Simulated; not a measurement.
Pulling on the N3–H4 bond in GeH3N (SMILES [NH2][GeH]) (multiplicity 1 held, fragments rigid). Energies count from the point at 1.008 Å.
Geometry at that point (charge 0, multiplicity 1):
```xyz
5

Ge    -0.14236     0.24007     0.31201
H     -0.50045     1.34586    -0.79743
N      0.51606    -0.92124    -0.93852
H      0.55853    -0.75427    -1.93200
H      0.88510    -1.82501    -0.68514
```

Restricted levels (R-, RO-) in cc, def2 and unpolarised 6-31G sets keep to the state of the molecule at rest. Unrestricted levels (U-) break spin symmetry where that is lower. Levels need not reach the same state.

Cores are frozen in the correlated methods. Filled d and f shells under p-block atoms count as core.

The values were computed with Gaussian orbitals.

Task: One of these levels gives 107.78 kcal/mol for the energy at R = 3.227 Å. Name it.
A) U-SCS-MP2/cc-pVDZ
B) R-HF/cc-pVDZ
C) R-CCSDT/cc-pVDZ

Result: C, R-CCSDT/cc-pVDZ. The others give 201.64 (R-HF/cc-pVDZ), 120.98 (U-SCS-MP2/cc-pVDZ)

Doubts at one or more of the structures used: a restricted determinant that unrestricted orbitals would lower (R-HF/cc-pVDZ, R-CCSDT/cc-pVDZ); a spin-contaminated determinant (U-SCS-MP2/cc-pVDZ); other coupled-cluster roots lie near (R-CCSDT/cc-pVDZ); T1 above 0.05 (R-CCSDT/cc-pVDZ).
